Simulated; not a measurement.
A set of 12 reactions (hydrolysis), with CCSD(T)/CBS values in kJ/mol:

```
                                                        reaction      ΔE
                         `CN(C)[Si]Cl` + H₂O → `O[Si]Cl` + `CNC`   -16.7
                            `CC(F)[TeH]` + H₂O → `CC(O)F` + H₂Te    -3.0
`Cl[SiH](Cl)C[CH2][GeH3]` + H₂O → `OC[CH2][GeH3]` + `Cl[SiH2]Cl`    92.2
                   `[NH2][Ge][Br]` + H₂O → `[NH2][Ge][OH]` + HBr    62.7
                   `[GeH3][SiH]1CN1` + H₂O → `O[SiH]1CN1` + GeH₄   -83.3
      `CS[SiH2][AlH][NH2]` + H₂O → `[NH2][AlH][OH]` + `CS[SiH3]`  -129.3
                                 `C#CC=S` + H₂O → `OC=S` + `C#C`    21.7
                                 `CCCCCC` + H₂O → `CCCCO` + `CC`    45.6
        `O[SiH2][SnH2][OH]` + H₂O → `[OH][SnH2][OH]` + `O[SiH3]`   -14.9
`[CH3][Ge]([F])([F])[C]#N` + H₂O → `N#CO` + `[CH3][GeH]([F])[F]`   108.0
                                 `OB(O)F` + H₂O → `OB(O)O` + H–F    15.1
             `C/C(F)=[CH]\[ZnH]` + H₂O → `C/C(F)=C\O` + `[ZnH2]`    99.2
```

Calculated with an electronic-structure code (gas phase, PBE0-D4/def2-TZVP geometries, no zero-point term in ΔE). CBS: MP2 limit from def2 TZ/QZ plus the TZ coupled-cluster correction, frozen cores. This one scheme is used for every species. Double bonds are as drawn, so ΔE can hold a change between cis and trans. DFT in def2-TZVPP. B3LYP here is the variant with VWN-RPA as its local correlation; programs differ in this. def2 core potentials past Kr. For Br, Ge, Sn, Te outer-core shells are correlated without core-valence functions, which leaves a few kJ/mol of doubt a bond. Scalar relativity is left out up to krypton. One conformer a species, not always the lowest.

Question: Give the mean, mean absolute and largest difference (level minus CCSD(T)/CBS, kJ/mol) for: PBE0-D4, ωB97X-V, ωB97M-V, B2PLYP, r2SCAN, PBE0, B3LYP, HF/def2-TZVPP, SCS-MP2/def2-TZVPP, CCSD/def2-TZVPP, CCSD(T)/def2-TZVPP, HF/CBS(def2), MP2/CBS(def2), CCSD/CBS(def2). (Estimate.)

Answer: Computed: 
```tsv
level	mean	mean absolute	largest
PBE0-D4	-2.3	9.4	-24.8
ωB97X-V	-10.3	10.7	-19.0
ωB97M-V	-8.3	8.7	-15.6
B2PLYP	-9.7	10.2	-16.0
r2SCAN	-8.2	8.8	-24.5
PBE0	-6.5	11.4	-27.7
B3LYP	-13.8	14.5	-26.5
HF/def2-TZVPP	-21.6	22.8	-36.3
SCS-MP2/def2-TZVPP	-5.4	5.9	-14.4
CCSD/def2-TZVPP	-6.1	6.3	-14.6
CCSD(T)/def2-TZVPP	-3.7	3.8	-10.5
HF/CBS(def2)	-21.9	23.2	-34.9
MP2/CBS(def2)	3.8	6.3	13.3
CCSD/CBS(def2)	-2.4	2.5	-5.2
```

The largest T1 diagnostic in the set is 0.018, for `OC=S` (customary mark 0.02).

CCSD(T)/CBS is a level of theory with its own doubt, and the functionals carry their triple-zeta basis error, so these figures describe this set and don't rank the functionals.

Wall times of runs on species here (2 to 20 atoms): PBE0-D4/def2-TZVPP single point (37 runs), 0.15 to 10 s each on 2 to 4 threads, plus one NVIDIA H100 GPU for 2 of the runs; wB97X-V/def2-TZVPP single point (37 runs), 0.4 to 18 s each on 2 to 4 threads, plus one NVIDIA H100 GPU for 2 of the runs; CCSD(T)/def2-TZVPP single point (35 runs), 0.25 s to 16 min each on 2 to 4 threads, plus one NVIDIA H100 GPU for 3 of the runs; PBE0-D4/def2-TZVP vibrational analysis (31 runs), 0.8 s to 3.9 min each on 2 to 4 threads, plus one NVIDIA H100 GPU for one of the runs. They ran on various AMD EPYC, Arm Neoverse and Intel Xeon processors (where recorded). Some hosts and some GPUs were shared, and the program was a development build.
